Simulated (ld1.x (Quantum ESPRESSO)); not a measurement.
# Scattering properties, TM potential for Md

ld1.x (Quantum ESPRESSO) 7.5 input, shortened:

```
&input
   title='Md', zed=101., rel=2, dft='PBE', iswitch=3,
   config='[Rn] 5f12 6d1 7s1.5 7p0', rel_dist='average'
 /
 &inputp
   pseudotype=2, tm=.true., lloc=0,
   nlcc=.true., new_core_ps=.true.
 /
3
7P  2  1   0.00   0.00  3.50  3.50  0.0
6D  3  2   1.00   0.00  3.60  3.60  0.0
7S  1  0   1.50   0.00  2.30  2.30  0.0
 &test
   configts(1)='6d1 7s1.5 7p0'
 /
```

Open shells are filled in proportion to 2j + 1 (rel_dist='average').

The phase is arctan(r·u′/u) with u = r·R(r), unwrapped; energies in Ry, scanned from -3 to 5 Ry. A pole is an energy at which the radial function vanishes at the test radius. The pseudo phase is shifted by a multiple of π to meet the all-electron one at the reference energy, and phase errors are pseudo minus all-electron; the curves can meet again beyond the range given. Levels narrower than the energy grid can be missing from the lists of poles.

For each channel, where are the poles, and over which energies does the pseudopotential scatter like the atom?

| channel | radius (bohr) | reference energy (Ry) | poles, all-electron | poles, pseudo | unbroken range about the reference energy with phases within 0.05 rad | phase error 1 Ry above the reference energy (rad) |
| --- | --- | --- | --- | --- | --- | --- |
| s | 3.92 | -0.57 | 0.02, 3.86 | -0.01, 1.48, 4.85 | below 0.5 | -0.037 |
| p1/2 | 3.92 | -0.30 | 0.67, 4.71 | 0.64, 4.10 | below 1.6 | -0.008 |
| p3/2 | 3.92 | -0.22 | -2.06, 1.22 | 0.95, 4.50 | -2.0 to 0.8 | -0.048 |
| d3/2 | 3.92 | -0.35 | -0.12, 2.68 | -0.12, 2.96 | below 0.7 | +0.034 |
| d5/2 | 3.92 | -0.30 | -0.02, 2.84 | -0.02, 3.08 | below 0.8 | +0.023 |

Phases in the p3/2 channel:

```tsv
E (Ry)	all-electron	pseudo
-3.00	1.405	-1.733
-2.52	1.380	-1.750
-2.04	-1.661	-1.776
-1.56	-1.799	-1.814
-1.08	-1.873	-1.884
-0.60	-2.048	-2.054
-0.12	-2.958	-2.962
0.36	-4.373	-4.412
0.84	-4.628	-4.678
1.32	-4.729	-4.817
1.80	-4.805	-5.036
2.28	-4.899	-6.511
2.76	-5.124	-7.568
3.24	-6.562	-7.726
3.72	-7.547	-7.792
4.20	-7.714	-7.833
4.68	-7.782	-7.866
```

Run time: the calculation behind this needed 2.2 s on one thread (processor not recorded).
